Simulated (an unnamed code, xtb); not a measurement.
Two isomers of C2H8MgSi

Structure X: `CC[SiH2][MgH]`, a singlet. Structure Y: `C[SiH2][CH2][MgH]`, a singlet. Both are isolated molecules in the gas phase, relaxed with PBE0-D3(BJ)/def2-SVP; the shapes shown needn't be the lowest conformers.

X (Å):

```xyz
12

C    -0.2660   -0.2612   -2.3014
C    -1.2506    0.8687   -2.0244
Mg   -3.5140   -1.5514   -0.1606
Si   -2.2088    0.6811   -0.3833
H    -0.7762   -1.2369   -2.3809
H     0.2851   -0.1091   -3.2435
H     0.4817   -0.3539   -1.4971
H    -1.9863    0.9495   -2.8431
H    -0.7233    1.8376   -1.9954
H    -1.2049    0.8187    0.7335
H    -3.1081    1.8806   -0.2384
H    -4.3735   -3.0220   -0.0173
```

Y (Å):

```xyz
12

C     2.0501    0.8850    0.3213
C     0.0607   -1.5287    0.7999
Mg   -1.5745   -2.2572    1.8924
Si    0.5815    0.1934    1.2782
H     1.8274    0.9223   -0.7568
H     2.9382    0.2487    0.4612
H     2.3023    1.9038    0.6547
H     0.9167    0.2257    2.7456
H    -0.5808    1.1344    1.1044
H     0.9148   -2.2191    0.9358
H    -0.1943   -1.5470   -0.2768
H    -2.9003   -2.8924    2.7541
```

Energies in hartree; the thermal terms are from PBE0-D3(BJ)/def2-SVP harmonic frequencies (ideal gas, rigid rotor, one conformer each, 200 K, 1 atm) and include the zero-point energy:

|  | X | Y |
| --- | --- | --- |
| E, CCSD(T)/def2-SVP | −569.202905 | −569.210993 |
| E, MP2/def2-SVP | −569.128041 | −569.140322 |
| E, MP2/def2-TZVPP | −569.640180 | −569.659886 |
| zero-point energy | 0.087339 | 0.084444 |
| H(200 K) − E | 0.091973 | 0.089150 |
| G(200 K) − E | 0.068242 | 0.065349 |

Correct the CCSD(T) difference for the basis set by the MP2 change, then work out ΔE, ΔE₀, ΔH and ΔG for X → Y in kJ/mol (1 Eh = 2625.50 kJ/mol) and the equilibrium ratio [Y]/[X].

1. Differences Y − X: CCSD(T) −0.008088, MP2 in the small set −0.012281, MP2 in the large set −0.019706 Eh.
2. ΔE = −0.008088 + (−0.019706 − (−0.012281)) = −0.015513 Eh = −40.73 kJ/mol.
3. ΔE₀ = ΔE + ΔZPE = −0.015513 + (−0.002895) Eh = −48.33 kJ/mol.
4. ΔH = ΔE + (−0.002823) Eh = −48.14 kJ/mol.
5. ΔG = ΔE + (−0.002893) Eh = −48.32 kJ/mol, so ΔS = (ΔH − ΔG)/T = +0.9 J/(mol K).
6. kT = 0.6334 mEh, so K = [Y]/[X] = exp(−ΔG/kT) = exp(+29.06) ≈ 4.2 × 10^12.

Structure Y is favoured at this temperature. An error of 4 kJ/mol in ΔG would change K by a factor of 11. The basis-set step is large, which makes the value less sure. Mirror images and further conformers aren't counted.

As drawn, Y has 1 C–Si, 1 C–Mg in place of 1 C–C, 1 Mg–Si.

Other levels gave ΔE = −19.9 (PBE0-D3(BJ)/def2-SVP); −25.4 (HF/def2-SVP); −32.2 (MP2/def2-SVP); −21.2 (CCSD(T)/def2-SVP) kJ/mol. The correlated steps freeze 8 core orbitals; the last core shell of Mg is correlated, in a basis made for valence electrons. Programs: unnamed code.

Hardware: 14 runs behind this (inputs of 12 atoms), on 2 threads of Arm Neoverse V1. The unnamed code was a development build.
